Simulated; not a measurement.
The structure below was handed to an optimiser as a first guess. [TiCl3(OSiH3)]+ (intended: bonds 3 Cl–Ti, 3 H–Si, 1 O–Si, 1 O–Ti), every atom displaced at random, sigma 0.30 A.

```xyz
9

Ti    -1.2280     0.6645     0.4551
Cl    -0.9731     2.7590     1.3140
Cl    -0.5142     0.2851     3.3020
Cl    -3.0851     0.4556     0.4731
O      0.3742     0.5856    -0.5010
Si     0.4720    -0.5168    -0.9838
H      2.2816    -0.9712    -0.5734
H      1.8633    -0.8706    -2.3346
H      0.8094    -2.3912    -1.1515
```
Charge +1, spin multiplicity 2.

Describe the outcome of relaxing it with PBE0/def2-TZVP, unrestricted.

After 20 energy evaluations the energy has fallen by 362.7 kcal/mol and it ends with the intended Cl3Ti–O–SiH3 connectivity, though with a strongly distorted SiH3 group. Against the start: No longer counted as bonds: Ti1–Si6 (2.52 → 3.45 Å; only a close contact in the displaced start). Newly counted as bonds: Si6–H7 (1.91 → 1.57 Å), Si6–H8 (1.97 → 1.58 Å), Si6–H9 (1.91 → 1.47 Å). The end point (C1): very flat minimum (lowest mode 10i cm⁻¹; its symmetry is not resolved).

Final geometry:
Bonds (Å): Ti1–Cl2 2.139, Ti1–Cl3 2.139, Ti1–Cl4 2.139, Ti1–O5 1.888, O5–Si6 1.566, Si6–H7 1.574, Si6–H8 1.575, Si6–H9 1.465; angles (°): Cl2–Ti1–Cl3 110.9, Cl2–Ti1–Cl4 110.6, Cl2–Ti1–O5 108.5, Cl3–Ti1–Cl4 111.0, Cl3–Ti1–O5 107.5, Cl4–Ti1–O5 108.2, Ti1–O5–Si6 176.8, O5–Si6–H7 112.0, O5–Si6–H8 112.0, O5–Si6–H9 121.4, H7–Si6–H8 66.3, H7–Si6–H9 116.4, H8–Si6–H9 116.4.

Another start of this set ends 4.50 kcal/mol lower at this level (same bonds; that end against this one: O–Ti 1.70 against 1.89 Å; O–Si 1.73 against 1.57 Å; sorted bond angles differing by up to 48°, perhaps another electronic state; C1). At the end point <S²> = 0.76. The multiplicity was held at 2; other spin states were not compared, and one may lie lower. Bonds are judged by distance (1.2 times the sum of covalent radii, 1.32 for bridging hydrogen, 1.5 where pieces are held stiffly; atoms across a flat four-ring of two O, N, S or halogen bridges, and doubly bridged s-block atoms, are not joined).
